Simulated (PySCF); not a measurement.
Related species of one series. Method used: core-valence-separated Tamm–Dancoff BHandHLYP/aug-pcX-1 (pcseg-1 on H, def2-SVPD on Se) in PySCF, non-relativistic, gas phase, PBE0-D3(BJ)/def2-SVP geometry. Absolute energies from this functional tend to lie a few eV below measured edges; no shift was applied. One conformer each. Roots within 0.03 eV on the same or equivalent atoms are summed; «strongest» means within the roots computed.

Question: Order them by the first intense line (a tenth or more of the edge's strongest) of the carbon K edge, lowest first.
A. `[SeH:1][CH:2]1[CH2:3][CH2:4]1`
B. `[CH2:1]=[CH:2][CH2:3][SeH:4]`
C. `[CH3:1][C:2]([CH3:3])([CH3:4])[SeH:5]`

Answer: B (282.55 eV), C (284.79 eV), A (285.11 eV).

| SMILES | E (eV) | f | core hole on | site | polarised | strongest line (eV) | its f |
| --- | --- | --- | --- | --- | --- | --- | --- |
| C=CC[SeH] | 282.55 | 0.057 | C1 | terminal =CH2 carbon | normal to the local trigonal plane (1s→π*) | 282.75 | 0.063 |
| CC(C)(C)[SeH] | 284.79 | 0.058 | C2 | sp3 carbon bound to selenium | – | 286.26 | 0.058, sum of 2 |
| [SeH]C1CC1 | 285.11 | 0.044 | C2 | sp3 carbon bound to selenium | – | 286.54 | 0.055, sum of 2 |

The range is 2.56 eV. The lines marked π* (up to 282.55 eV) lie below the first intense lines of the neutral species whose SMILES has no multiple bond at carbon (from 284.79 eV).

Time and hardware: 3 timed runs behind this (inputs of 10 to 15 atoms) took 13 to 46 s of wall time each, on one thread (processor not recorded).
